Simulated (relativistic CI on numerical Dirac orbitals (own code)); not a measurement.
Radial Dirac CI calculation of Lv⁴⁺: levels, rates and radial parameters.

Command:

```sh
python run_levels.py task.json out
```

Input:

```
atom Lv  Z=116  charge=4  electrons=112
nucleus A=293  rms_radius_fm=6.1226
hamiltonian dirac-coulomb  breit=on  qed=on  c_scale=1
orbitals kli  potential=per-configuration
slater_scale 0.85
correlation p86
mixing on
configurations
  [Rn] 5f14 6d10 7s2
  [Rn] 5f14 6d10 7s 7p
  [Rn] 5f14 6d10 7p2
  [Rn] 5f14 6d10 7s 7d
  [Rn] 5f14 6d8 7s2 7p2
  [Rn] 5f14 6d9 7s2 7p
  [Rn] 5f14 6d9 6f 7s2
  [Rn] 5f14 6d10 7s 7f
  [Rn] 5f14 6d10 7d2
  [Rn] 5f14 6d10 6f2
  [Rn] 5f14 6d10 7s 8s
  [Rn] 5f14 6d9 7s 7p2
  [Rn] 5f14 6d10 6f 7s
  [Rn] 5f14 6d10 7s 8p
  [Rn] 5f14 6d8 6f2 7s2
  [Rn] 5f14 6d8 7s2 7d2
  [Rn] 5f14 6d10 7p 7d
  [Rn] 5f14 6d9 7s2 8s
  [Rn] 5f14 6d10 6f 7p
  [Rn] 5f14 6d10 7f2
  [Rn] 5f14 6d9 7s2 7d
  [Rn] 5f14 6d10 7s 9s
  [Rn] 5f14 5g2 6d10
  [Rn] 5f14 6d10 7s 8d
  [Rn] 5f14 6d9 7s2 8p
  [Rn] 5f14 6d10 7s 9p
  [Rn] 5f14 6d9 7s 7p 7d
  [Rn] 5f14 6d9 6f 7s 7p
  [Rn] 5f14 5g 6d10 7s
  [Rn] 5f14 6d10 8s2
  [Rn] 5f14 6d8 7s2 7p 7d
  [Rn] 5f14 6d10 7s 10s
  [Rn] 5f14 6d10 7p 7f
  [Rn] 5f14 6d10 7s 9d
  [Rn] 5f14 6d10 7s 8f
  [Rn] 5f14 6d8 6f 7s2 7p
  [Rn] 5f14 6d10 7d 8s
  [Rn] 5f14 6d9 7s2 9s
  [Rn] 5f14 5g 6d10 7p
  [Rn] 5f14 6d10 6f 8s
end
```

Hardware: one thread of Neoverse-V1, on a shared host. Rates were computed among at most 60 levels.

(1) How large is the problem, and how long does it take?

Answers

(1) 2408 determinants at the lowest M give 2408 levels; 393 SCF iterations in all; about 11 s of CPU and 0.19 GiB at the peak.
